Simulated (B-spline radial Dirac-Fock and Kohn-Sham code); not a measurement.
# Characteristic X-ray lines: Mt⁴⁺

System: meitnerium as Mt⁴⁺, [Rn] 5f14 6d5 (predicted ground configuration).

The run's input, task.json:

```json
{"items": [{
  "Z": 109,
  "q": 4,
  "cfg": [[1, 0, 2], [2, 0, 2], [2, 1, 6], [3, 0, 2], [3, 1, 6], [3, 2, 10], [4, 0, 2], [4, 1, 6], [4, 2, 10], [4, 3, 14], [5, 0, 2], [5, 1, 6], [5, 2, 10], [5, 3, 14], [6, 0, 2], [6, 1, 6], [6, 2, 5]],
  "A": 277,
  "rrms": 6.0196,
  "do": ["binding"]
}]}
```

Run with: `python xray_run.py task.json out`

Level of theory: Dirac-Fock ΔSCF + Breit + QED; a radial atomic solver. A line energy is the difference of two single-hole energies; the list is a selection of electric-dipole transitions between resolved j subshells. Correlation and solid-state effects are left out.

```
 line  energy (eV)  wavelength (Å)
 Kβ2'     175444.8        0.070668
Kβ2''     174815.2        0.070923
  Kβ1     170433.4        0.072746
  Kβ3     168214.2        0.073706
  Kα1     151771.7        0.081691
  Kα2     142597.1        0.086947
  Lγ4      35361.1         0.35062
  Lγ6      34449.4         0.35990
  Lγ3      33914.3         0.36558
  Lγ2      33284.7         0.37250
  Lγ1      33216.1         0.37327
  Lγ5      31979.5         0.38770
  Lβ3      28903.0         0.42897
  Lβ1      28593.4         0.43361
  Lβ4      26683.7         0.46464
  Lβ5      25300.1         0.49005
   Lη      25118.9         0.49359
  Lβ7      24841.4         0.49910
  Lβ2      24146.3         0.51347
 Lβ15      24041.5         0.51571
  Lβ6      22804.9         0.54367
  Lα1      19807.8         0.62594
  Lα2      19418.8         0.63847
   Lℓ      15944.3         0.77761
   Mγ       5484.6          2.2606
   Mβ       5212.7          2.3785
  Mα1       4853.5          2.5545
  Mα2       4823.8          2.5703
  Mζ1       3865.4          3.2076
  Mζ2       3624.7          3.4205
```

Values without a named source are computed, but for edge energies of neutral atoms, which are taken from tables.
